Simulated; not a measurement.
All-electron atom: the curium ion Cm3+ in [Rn] 5f5 7p2 (not the ground configuration).

Method: Dirac Kohn-Sham, PBE, spin-unpolarised, spherical densities, point nucleus; open shells fill j = l - 1/2 first; computed with a radial shooting solver on a logarithmic mesh with Libxc functionals.

Energy parts (eV):
part                       energy
total                  -853454.38
kinetic                1074951.69
electron-nucleus      -2226459.35
Hartree                 312120.17
exchange-correlation    -14066.88

Orbitals (lengths in bohr, moments of r in powers of bohr; r(90%) holds 90 % of the orbital's charge):
| orbital | occ. | eigenvalue (eV) | r(90%) | small-component weight |
|---|---|---|---|---|
| 1s1/2 | 2 | -128682.9 | 0.0238 | 1.41e-01 |
| 2s1/2 | 2 | -24463.00 | 0.0839 | 3.36e-02 |
| 2p1/2 | 2 | -23611.51 | 0.0724 | 3.37e-02 |
| 2p3/2 | 4 | -18867.06 | 0.0868 | 2.79e-02 |
| 3s1/2 | 2 | -6292.543 | 0.204 | 1.16e-02 |
| 3p1/2 | 2 | -5907.496 | 0.196 | 1.15e-02 |
| 3p3/2 | 4 | -4801.925 | 0.223 | 9.84e-03 |
| 3d3/2 | 4 | -4206.696 | 0.199 | 9.74e-03 |
| 3d5/2 | 6 | -3988.279 | 0.206 | 9.33e-03 |
| 4s1/2 | 2 | -1676.242 | 0.427 | 4.28e-03 |
| 4p1/2 | 2 | -1500.980 | 0.429 | 4.17e-03 |
| 4p3/2 | 4 | -1206.486 | 0.482 | 3.52e-03 |
| 4d3/2 | 4 | -931.9974 | 0.486 | 3.30e-03 |
| 4d5/2 | 6 | -878.7125 | 0.502 | 3.15e-03 |
| 4f5/2 | 6 | -517.3966 | 0.501 | 2.81e-03 |
| 4f7/2 | 8 | -503.0060 | 0.509 | 2.75e-03 |
| 5s1/2 | 2 | -413.5006 | 0.864 | 1.44e-03 |
| 5p1/2 | 2 | -343.3112 | 0.901 | 1.34e-03 |
| 5p3/2 | 4 | -269.7317 | 1.01 | 1.10e-03 |
| 5d3/2 | 4 | -167.3676 | 1.14 | 9.03e-04 |
| 5d5/2 | 6 | -156.2907 | 1.18 | 8.53e-04 |
| 6s1/2 | 2 | -92.4352 | 1.85 | 3.79e-04 |
| 6p1/2 | 2 | -70.5757 | 2.04 | 3.15e-04 |
| 6p3/2 | 4 | -56.8220 | 2.33 | 2.46e-04 |
| 5f5/2 | 5 | -45.3901 | 1.72 | 4.73e-04 |
| 5f7/2 | 0 | -43.7800 | 1.75 | 4.56e-04 |
| 7p1/2 | 2 | -22.3079 | 4.60 | 6.82e-05 |
| 7p3/2 | 0 | -19.7085 | 5.08 | 5.78e-05 |

The highest occupied level is 7p1/2 at -22.308 eV. The configuration is held as typed, so some empty levels lie below it. The density falls to 0.001 e/bohr^3 at r = 4.64 bohr.

Timing: the calculation behind this took 0.2 s on one thread (processor not recorded).
